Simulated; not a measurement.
Consider the redistribution: `[CH3][Al]([CH3])[O]BCl` + `N#C[SiH3]` → `[CH3][Al]([CH3])[C]#N` + `[SiH3]OBCl`.

Calculated with an electronic-structure code (gas phase, PBE0-D4/def2-TZVP geometries, no zero-point term in ΔE). CBS: MP2 limit from def2 TZ/QZ plus the TZ coupled-cluster correction, frozen cores. This one scheme is used for every species. DFT in def2-TZVPP. One conformer a species, not always the lowest. Close contacts that the SMILES don't draw, and that count in the energies: Cl···Al 2.55 Å in `[CH3][Al]([CH3])[O]BCl`.

`[CH3][Al]([CH3])[O]BCl`:

Cartesian coordinates in Å:
```
C 0.671 -1.383 1.272
Al 0.002 0.076 0.177
C -1.743 0.918 0.320
O 1.276 1.093 -0.590
B 1.385 0.697 -1.824
Cl 0.214 -0.702 -2.245
H -0.060 -2.193 1.354
H 0.880 -1.041 2.292
H 1.597 -1.807 0.875
H -1.949 1.586 -0.520
H -2.545 0.176 0.363
H -1.814 1.515 1.236
H 2.086 1.066 -2.711
```

`N#C[SiH3]`:

```xyz
6

N     1.353   -0.476    1.942
C     0.708   -0.247    1.016
Si   -0.328    0.115   -0.471
H    -1.727    0.259   -0.014
H    -0.180   -1.022   -1.404
H     0.175    1.371   -1.068
```

`[CH3][Al]([CH3])[C]#N`:

```xyz
11

C     1.608    0.472   -0.787
Al   -0.098   -0.164   -0.124
C    -1.101    0.412    1.431
C    -0.920   -1.595   -1.167
N    -1.405   -2.441   -1.785
H     2.033    1.273   -0.177
H     2.335   -0.346   -0.826
H     1.509    0.843   -1.812
H    -2.118    0.705    1.150
H    -0.637    1.252    1.953
H    -1.206   -0.412    2.145
```

`[SiH3]OBCl`:

```xyz
8

Si    0.112    0.912   -0.786
O    -0.289    0.264    0.697
B    -0.240   -0.978    1.186
Cl    0.345   -2.318    0.187
H    -0.718    0.291   -1.845
H    -0.178    2.359   -0.683
H     1.552    0.690   -1.056
H    -0.584   -1.219    2.300
```

Problem. Is it downhill or uphill in electronic energy at CCSD(T)/CBS, and by how much? (Best estimate.)

Solution. The program gave: Uphill: ΔE = +35.7 kJ/mol.

Problem. What do these levels give: ωB97X-V, ωB97M-V, PBE0, CCSD(T)/def2-TZVPP, HF/CBS(def2), CCSD/CBS(def2)? (Estimate.)

Solution. The calculation gave: ωB97X-V 33.8, ωB97M-V 36.1, PBE0 36.7, CCSD(T)/def2-TZVPP 35.8, HF/CBS(def2) 7.6, CCSD/CBS(def2) 30.9 kJ/mol.

Largest T1 diagnostic among the species: 0.013.

In def2-TZVPP, CCSD(T) changes the Hartree–Fock value by +28.1 kJ/mol (the triples alone add +4.8 kJ/mol) and MP2 changes it by +29.5 kJ/mol. The D4 term adds +5.1 kJ/mol with B3LYP and +3.0 kJ/mol with PBE0; it sums over pairs of atoms, weighted by their polarisabilities, and B3LYP, whose exchange is more repulsive, gets the larger term. From PBE to PBE0 (25 % exact exchange), in def2-TZVPP and without D4, ΔE moves by −4.6 kJ/mol.

B3LYP here is the variant with VWN-RPA as its local correlation; programs differ in this.

Wall-clock times of runs on species here (6 to 13 atoms): PBE0-D4/def2-TZVPP single point (4 runs), 0.65 to 4.2 s each on 2 to 4 threads, plus one NVIDIA H100 GPU for one of the runs; wB97X-V/def2-TZVPP single point (4 runs), 2.1 to 9.5 s each on 2 to 4 threads, plus one NVIDIA H100 GPU for one of the runs; wB97M-V/def2-TZVPP single point (4 runs), 2.8 to 19 s each on 2 to 4 threads, plus one NVIDIA H100 GPU for one of the runs; B97M-V/def2-TZVPP single point (3 runs), 2.1 to 9.1 s each on 2 to 4 threads; PBE0-D4/def2-TZVP relaxation (4 runs), 4.7 s to 2.2 min each on 2 to 4 threads, plus one NVIDIA H100 GPU for one of the runs; PBE0-D4/def2-TZVP vibrational analysis (3 runs), 17 s to 3.2 min each on 2 to 4 threads. They ran on various AMD EPYC and Arm Neoverse processors (where recorded). Some hosts and some GPUs were shared, so the times are rough. The program was a development build.
